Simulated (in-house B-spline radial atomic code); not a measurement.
Orbital energies and mean radii along the 64-electron series, configuration [Kr] 4d10 4f14 5s2 5p2. The effective charge is n√(-2ε), a non-relativistic measure. Computed with a radial B-spline atomic code at the basis-set limit: Dirac-Hartree-Fock, average of the configuration, finite nuclei.

For ions that NIST doesn't list, the configuration is carried over from the isoelectronic series.

| ion | Z | energy of 5p3/2 (Eh) | mean radius of 5p3/2 (bohr) | energy of 5p1/2 (Eh) | mean radius of 5p1/2 (bohr) | energy of 4p3/2 (Eh) | mean radius of 4p3/2 (bohr) | energy of 4d3/2 (Eh) | mean radius of 4d3/2 (bohr) | effective charge of 5p3/2 |
| --- | --- | --- | --- | --- | --- | --- | --- | --- | --- | --- |
| No38+ | 102 | -50.771 | 0.56767 | -56.086 | 0.51412 | -99.969 | 0.30059 | -88.067 | 0.29247 | 50.384 |
| Lr39+ | 103 | -52.967 | 0.55788 | -58.65 | 0.50402 | -103.76 | 0.29634 | -91.639 | 0.288 | 51.462 |
| Rf40+ | 104 | -55.208 | 0.54842 | -61.281 | 0.49423 | -107.62 | 0.29219 | -95.282 | 0.28365 | 52.54 |
| Db41+ | 105 | ? | ? | ? | ? | ? | ? | ? | ? | ? |
| Sg42+ | 106 | -59.825 | 0.53041 | -66.745 | 0.4755 | -115.55 | 0.28421 | -102.78 | 0.27531 | 54.692 |
| Bh43+ | 107 | ? | ? | ? | ? | ? | ? | ? | ? | ? |
| Hs44+ | 108 | -64.62 | 0.51353 | -72.489 | 0.45779 | -123.77 | 0.27661 | -110.56 | 0.26741 | 56.842 |

Problem. Fill in the row of Db41+.

Solution. energy of 5p3/2 (Eh): -57.494; mean radius of 5p3/2 (bohr): 0.53927; energy of 5p1/2 (Eh): -63.979; mean radius of 5p1/2 (bohr): 0.48473; energy of 4p3/2 (Eh): -111.55; mean radius of 4p3/2 (bohr): 0.28815; energy of 4d3/2 (Eh): -98.995; mean radius of 4d3/2 (bohr): 0.27942; effective charge of 5p3/2: 53.616.

Problem. Fill in the row of Bh43+.

Solution. energy of 5p3/2 (Eh): -62.2; mean radius of 5p3/2 (bohr): 0.52184; energy of 5p1/2 (Eh): -69.581; mean radius of 5p1/2 (bohr): 0.46652; energy of 4p3/2 (Eh): -119.63; mean radius of 4p3/2 (bohr): 0.28036; energy of 4d3/2 (Eh): -106.63; mean radius of 4d3/2 (bohr): 0.27131; effective charge of 5p3/2: 55.767.

Problem. How does the screening of 5p3/2 change?

Solution. Z less the effective charge goes from 51.62 at Z = 102 to 51.16 at Z = 108.

Cost: 7 timed runs behind this took 0.85 to 1.6 s of wall time each (median 1.1 s), on one thread (processor not recorded).
